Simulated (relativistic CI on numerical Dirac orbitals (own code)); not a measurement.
## Electric-dipole transitions in Fl CIX

Method of calculation: Dirac-Coulomb-Breit CI, KLI orbitals optimised for each configuration, QED by a radiative potential, unscaled Slater integrals (own radial code, finite nucleus).

CI space (outside the closed core 1s2): 2s2 2p2, 2s 2p3, 2p4, 2s2 2p 3s, 2s2 2p 3p, 2s2 2p 3d, 2p3 3s, 2s 2p2 3s, 2p3 3p, 2p3 3d, 2s2 2p 4s, 2s 2p2 3p, 2s2 2p 4p, 2s2 3s2, 2s2 2p 4d, 2s2 2p 4f, 2s 2p2 3d, 2s2 3s 3p, 2s2 3s 3d, 2s2 2p 5s, 2s2 3p2, 2s2 2p 5p, 2s2 2p 5d, 2s2 2p 5f, 2s2 2p 5g, 2s2 3p 3d, 2s2 3d2, 2s 2p 3s2, 2s 2p2 4s, 2s 2p 3s 3p, 2s 2p2 4p, 2s 2p2 4d, 2s 2p2 4f, 2s 2p 3s 3d, 2s 2p 3p2, 2s 2p 3p 3d. Levels of other configurations are missing.

```
λ vac (Å)                 Lower                 Upper   A (s⁻¹)  E lower (10³ cm⁻¹)  E upper (10³ cm⁻¹)
   0.3423      2s2 2p2 3P_0 [1]  2s2 2p 3d 3D°_1 [27]  1.38e+16                   0              292109
   0.3767      2s2 2p2 1D_2 [3]  2s 2p2 3p 3D°_3 [72]  4.34e+15              100342              365775
   0.5061      2s2 2p2 3P_1 [2]  2s2 2p 3d 3P°_2 [33]  8.25e+15              100282              297871
   0.5063      2s2 2p2 1D_2 [3]  2s2 2p 3d 3F°_3 [32]  9.13e+15              100342              297871
   0.5069      2s 2p3 3P°_2 [4]   2s 2p2 3d 3D_3 [34]  9.13e+15              104624              301906
   0.5100      2s 2p3 1P°_1 [5]   2s 2p2 3d 3D_2 [35]  8.20e+15              106022              302107
   0.9367      2s 2p3 3P°_2 [4]         2p4 3P_2 [14]  1.19e+15              104624              211377
   0.9390      2s2 2p2 3P_1 [2]     2s 2p3 3S°_1 [12]  2.16e+15              100282              206782
   0.9398      2s2 2p2 1D_2 [3]     2s 2p3 1D°_2 [11]  2.18e+15              100342              206745
   0.9432      2s2 2p2 3P_0 [1]      2s 2p3 1P°_1 [5]  1.58e+15                   0              106022
   0.9447     2s 2p3 1D°_2 [11]         2p4 1D_2 [39]  2.16e+15              206745              312596
   1.4072   2s2 2p 3p 3D_2 [24]  2s2 2p 4d 3F°_3 [54]  9.61e+14              291063              362128
   1.4213  2s2 2p 3d 3F°_2 [26]   2s2 2p 4f 3G_3 [56]  1.96e+15              291901              362258
   1.4236   2s 2p2 3d 3D_1 [31]  2s 2p2 4f 3F°_2 [78]  1.77e+15              296084              366327
   1.4239   2s 2p2 3d 3D_2 [30]  2s 2p2 4f 3F°_3 [77]  1.95e+15              296080              366310
   1.4254  2s2 2p 3d 3D°_1 [27]   2s2 2p 4f 3F_2 [57]  1.75e+15              292109              362267
   1.5259   2s 2p2 3d 3D_3 [34]  2s 2p2 4f 3F°_4 [85]  1.93e+15              301906              367443
   1.5260  2s2 2p 3d 3P°_2 [33]   2s2 2p 4f 3D_3 [63]  1.84e+15              297871              363401
   1.5261  2s2 2p 3d 3F°_3 [32]   2s2 2p 4f 3G_4 [62]  1.93e+15              297871              363398
   1.5300   2s 2p2 3d 3D_2 [35]  2s 2p2 4f 3F°_3 [86]  1.85e+15              302107              367465
```

Terms are leading LS components. Brackets give the number of a level in order of energy, since labels repeat. The list gives strong lines, with weight on those to low levels, without lines whose two gauges differ by over a factor of 2.5, among the lowest 91 of 791 levels, so that lines to higher ones, which can be the strongest, are missing. Levels whose partners in the same complex of configurations lie outside the list can be far off, and so can their lines. Rates are taken at the computed energies, electric ones in the length gauge.

At this charge energies of transitions that change n are usually good to better than 1 %, and those within a shell (Δn = 0) to a few per cent.

LS names give the leading component of a level, which can be under half, so a name can repeat, a term be missing and a line seem to break the LS rules.

Cost: the run behind this took 3.3 s on one thread (processor not recorded).
